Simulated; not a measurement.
`C=C(Br)N[SiH3]` + H–F → `C=C(F)N[SiH3]` + HBr  (substitution at a C–Br bond)

Gas-phase electronic energies from the program, PBE0-D4/def2-TZVP geometries. CCSD(T)/CBS adds triple-zeta CCSD(T) − MP2 to the extrapolated MP2 energy (def2 sets, frozen cores). This one scheme is used for every species. DFT in def2-TZVPP. For Br outer-core shells are correlated without core-valence functions, which leaves a few kJ/mol of doubt a bond. Scalar relativity is left out up to krypton. Each species was taken in one conformer, which may not be the lowest.

```tsv
level	ΔE (kJ/mol)
PBE-D4	4.7
ωB97X-V	-6.1
ωB97M-V	-3.5
r2SCAN	-6.1
MP2/def2-TZVPP	23.8
CCSD/def2-TZVPP	3.3
HF/def2-QZVPP	-25.6
CCSD/CBS(def2)	9.7
```

What does CCSD(T)/CBS give? (Best estimate.)

The program gave: +15.0 kJ/mol. The listed levels differ from it by -10.3, -21.1, -18.5, -21.1, 8.8, -11.7, -40.6, -5.3 kJ/mol.

Largest T1 diagnostic among the species: 0.012.

In def2-TZVPP, CCSD(T) changes the Hartree–Fock value by +34.6 kJ/mol (the triples alone add +5.4 kJ/mol) and MP2 changes it by +49.7 kJ/mol. The D4 term adds +10.6 kJ/mol with B3LYP and +5.6 kJ/mol with PBE0; it sums over pairs of atoms, weighted by their polarisabilities, and B3LYP, whose exchange is more repulsive, gets the larger term.

B3LYP here is the variant with VWN-RPA as its local correlation; programs differ in this.

CCSD(T)/CBS has its own doubt, a few kJ/mol and more with outer-core shells, so smaller differences from it don't rank the levels.

Wall times of runs on species here (2 to 11 atoms): B97M-V/def2-TZVPP single point (3 runs), 0.45 to 8.5 s each; PBE0-D4/def2-TZVP vibrational analysis (3 runs), 1.2 s to 2.8 min each; wB97M-V/def2-TZVPP single point (4 runs), 0.55 to 18 s each; CCSD(T)/def2-TZVPP single point (4 runs), 0.25 s to 5.9 min each. They ran on 2 to 4 threads of AMD EPYC 7R13 or Arm Neoverse V1 (where recorded). Some hosts were shared, so the times are rough. The program was a development build.
